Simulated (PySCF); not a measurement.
**Magnetic susceptibility: B(THF)H3 ([H]B([H])([H])<-O1CCCC1, C4H11BO)**

Geometry:
| atom | x (Å) | y (Å) | z (Å) |
| --- | --- | --- | --- |
| B1 | 0.458 | 0.871 | -2.001 |
| O2 | 0.289 | 0.590 | -0.405 |
| C3 | 0.995 | -0.546 | 0.068 |
| C4 | 0.473 | -0.728 | 1.490 |
| C5 | -0.996 | -0.291 | 1.372 |
| C6 | -1.060 | 0.425 | 0.013 |
| H7 | 2.061 | -0.327 | 0.005 |
| H8 | 0.769 | -1.418 | -0.560 |
| H9 | 0.581 | -1.753 | 1.837 |
| H10 | 1.014 | -0.073 | 2.173 |
| H11 | -1.668 | -1.148 | 1.385 |
| H12 | -1.278 | 0.372 | 2.188 |
| H13 | -1.602 | -0.174 | -0.728 |
| H14 | -1.510 | 1.418 | 0.059 |
| H15 | 1.627 | 1.016 | -2.147 |
| H16 | -0.176 | 1.857 | -2.188 |
| H17 | 0.022 | -0.091 | -2.562 |

Level of theory: GIAO KT1/def2-SVP magnetisability, rotational g tensor and spin-rotation constants, non-relativistic, gas phase (PySCF 2.14.0). Geometry: GFN2-xTB.

Q: How diamagnetic is it, and how anisotropic?

A: Isotropic -1053 × 10⁻³⁰ J/T², or -63.4 × 10⁻⁶ cm³/mol; principal values -1148, -1015, -995 × 10⁻³⁰ J/T², anisotropy 145 × 10⁻³⁰ J/T² (root of half the summed squared differences of the principal values). The susceptibility is in cgs units.

Q: Split it along the inertial axes a, b, c into diamagnetic and paramagnetic parts about the centre of mass, with the quadrupole moment.

A: 
```
axis  χ (10⁻⁶ cm³/mol)  diamagnetic (10⁻⁶ cm³/mol)  paramagnetic (10⁻⁶ cm³/mol)  summed x² of all electrons (Å²)  quadrupole Θ (D Å)
   a             -68.9                      -284.9                        216.0                            103.2              -12.10
   b             -61.0                      -514.4                        453.4                             49.1               +8.38
   c             -60.3                      -646.0                        585.7                             18.1               +3.72
```
Anisotropies 2χaa − χbb − χcc = -16.5 and 2χbb − χaa − χcc = +7.1 × 10⁻⁶ cm³/mol. Θ is traceless in Buckingham's convention.

Q: And the rotational g tensor?

A: 
| axis | rotational constant (GHz) | g | nuclear part | electronic part |
| --- | --- | --- | --- | --- |
| a | 6.7583 | -0.0007 | 0.6851 | -0.6858 |
| b | 3.0559 | -0.0290 | 0.6219 | -0.6509 |
| c | 2.3142 | -0.0198 | 0.6170 | -0.6368 |

Asymmetric top; isotopes 11B, 12C, 1H, 16O; no vibrational averaging.

Time and hardware: the PySCF run behind this (17 atoms in its input) took 37 s (wall time) on one thread of Arm Neoverse N1, with a peak memory of 0.5 GiB. The host was shared, so the time is rough.
